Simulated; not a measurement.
Results of a calculation; reference values are marked as such.
Ni3+, 25 electrons, occupied as [Ar] 3d6.75 4s0.25 (fractional occupations, a model configuration).

Code: a radial shooting solver on a logarithmic mesh with Libxc functionals. Model: scalar-relativistic Kohn-Sham, r2SCAN, spin-unpolarised, spherical densities, finite nucleus; meta-GGA in the generalised Kohn-Sham scheme; Fermi nuclear charge, rms radius 3.7757 fm.

Energy parts (eV):
total: -41314.076
kinetic: 41891.758
electron-nucleus: -98122.156
Hartree: 16610.623
exchange-correlation: -1694.302

Orbitals (lengths in bohr, moments of r in powers of bohr; r(max) is where P^2 peaks; r(90%) holds 90 % of the orbital's charge):
orbital  occ.  eigenvalue (eV)   <1/r>   r(max)      <r>  r(90%)
1s          2        -8281.534   28.09  0.03540  0.05410  0.0966
2s          2        -1035.045   6.088   0.2043   0.2445   0.379
2p          6        -894.7950   5.958   0.1649   0.2152   0.352
3s          2        -156.5871   1.932   0.6371   0.7334    1.10
3p          6        -115.1375   1.790   0.6444   0.7667    1.18
3d       6.75         -49.1465   1.470   0.6198   0.8822    1.48
4s       0.25         -33.2556  0.6200    1.883    2.123    3.09
4p          0         -25.0983  0.5276    2.167    2.461    3.61

The highest occupied level is 4s at -33.256 eV. Summed over all electrons, <r^2> = 13.76 bohr^2, which gives a Langevin (diamagnetic) susceptibility term of -10.9 x 10^-6 cm^3/mol. The density falls to 0.001 e/bohr^3 at r = 2.88 bohr.

Run on one thread of a shared host, so times are rough (Intel(R) Xeon(R) Platinum 8488C): 0.08 s of CPU time, 0.09 s wall, 13 iterations on 2213 mesh points.
